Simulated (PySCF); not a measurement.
PySCF input:

```python
from pyscf import gto, scf, dft

mol = gto.M(
    atom='''
    F    -1.12166388   -0.97894471    0.01107268
    C    -0.37832909    0.02860251    0.00230053
    F    -0.96179234    1.13645859    0.00159634
    Cl    1.23653415   -0.09348471   -0.00751908
    ''',
    basis='def2-tzvpd',
    charge=1,
    spin=0,
    verbose=4,
)

mf = dft.RKS(mol, xc='bp86').density_fit(auxbasis='def2-universal-jkfit')
mf.grids.level = 3
mf.conv_tol = 1e-9
mf.max_cycle = 100
mf.max_memory = 1500
mf.kernel()
if not mf.converged:
    mf = mf.newton()
    mf.kernel(mf.make_rdm1())
mf.analyze()
```

Q: What final total energy does it print?

A: -697.77769 Eh (BP86/def2-TZVPD).
